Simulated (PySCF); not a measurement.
A structure optimised at PBE0-D3(BJ)/def2-SVP, used in a PySCF frequency run:

```
C
F 1 1.3587
O 1 1.3990 2 110.93
O 1 1.3990 2 110.93 3 -102.34
C 4 1.4131 1 87.24 2 114.33
H 5 1.1045 4 112.75 1 115.42
H 5 1.1056 6 110.78 4 -128.64
Si 1 1.9275 2 109.61 3 128.83
H 8 1.4896 1 108.74 2 60.33
H 8 1.4896 9 110.74 1 119.42
H 8 1.4905 9 110.60 10 122.97
```

Q: Write its SMILES, formula and point group.

A: FC1([SiH3])OCO1, C₂H₅FO₂Si, Cs

Q: What are its rotational constants (standard atomic weights)?

A: 4.7326, 2.4257, 2.0817 GHz
